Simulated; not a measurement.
Q: Mc, configuration [Rn] 5f14 6d9.5 7s2 7p3 7d0.5 (fractional occupations, a model configuration). All-electron calculation, scalar-relativistic Kohn-Sham, PBE, spin-unpolarised, spherical densities, finite nucleus; Fermi nuclear charge, rms radius 6.1 fm (estimated from 0.836 A^(1/3) + 0.57 fm). Program: a radial shooting solver on a logarithmic mesh with Libxc functionals. Some entries of the table are withheld. Estimate them.

orbital,occ.,eigenvalue (hartree),<1/r> (bohr^-1)
1s,2,(1),201.2
2s,2,-1569.170,47.48
2p,6,-1154.813,32.56
3s,2,-423.6673,16.76
3p,6,-313.5725,12.76
3d,10,-250.5051,11.41
4s,2,-122.9733,7.304
4p,6,-87.40143,5.822
4d,10,-63.43931,5.189
4f,14,-41.70740,4.818
5s,2,-33.03452,3.470
5p,6,-21.11604,2.797
5d,10,-12.29506,(2)
6s,2,-6.65587,1.606
5f,14,(3),1.973
6p,6,-3.32184,1.232
6d,9.5,-0.94846,0.8906
7s,2,-0.80227,0.6380
7p,3,-0.24210,0.4101
7d,0.5,-0.01578,0.1020

A: 
(1) 1s eigenvalue (hartree): -7601.899
(2) 5d <1/r> (bohr^-1): 2.393
(3) 5f eigenvalue (hartree): -4.28833

The run behind this took 0.2 s on one thread (processor not recorded).
